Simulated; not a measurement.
All-electron atom: Pa71+ in [Ar] 3d2.

All-electron calculation, scalar-relativistic Kohn-Sham, PBEsol, spin-polarised, spherical densities, finite nucleus; open shells are filled with parallel spins first (spin-orbit coupling, left out, can overturn this in heavy ions); Fermi nuclear charge, rms radius 5.6995 fm. Program: a radial shooting solver on a logarithmic mesh with Libxc functionals.

Energy parts (Ry):
| part | energy |
|---|---|
| total | -42760.4497 |
| kinetic | 51692.5511 |
| electron-nucleus | -98395.8220 |
| Hartree | 4426.0353 |
| exchange-correlation | -483.2142 |

Orbitals (lengths in bohr, moments of r in powers of bohr; r(90%) holds 90 % of the orbital's charge):
orbital,occ.,eigenvalue (Ry),<1/r>,<r>,<r^4>,r(90%)
1s up,1,-8720.746,120.2,0.01388,2.077e-07,0.0257
1s down,1,-8720.727,120.2,0.01388,2.077e-07,0.0257
2s up,1,-1960.732,28.51,0.05793,0.00002770,0.0903
2s down,1,-1959.711,28.52,0.05791,0.00002766,0.0903
2p up,3,-1706.428,23.96,0.05369,0.00002459,0.0877
2p down,3,-1705.557,23.98,0.05366,0.00002454,0.0876
3s up,1,-758.1572,11.12,0.1430,0.0008067,0.209
3s down,1,-756.8939,11.11,0.1431,0.0008090,0.209
3p up,3,-685.3422,9.845,0.1445,0.0008913,0.215
3p down,3,-684.1052,9.831,0.1447,0.0008945,0.215
3d up,2,-631.3764,9.152,0.1291,0.0006152,0.197
3d down,0,-629.7968,9.144,0.1293,0.0006186,0.197

The highest occupied level is 3d up at -8590.3 eV. The density falls to 0.001 e/bohr^3 at r = 0.48 bohr.

Timing: the calculation behind this took 0.12 s of wall time on one thread (processor not recorded).
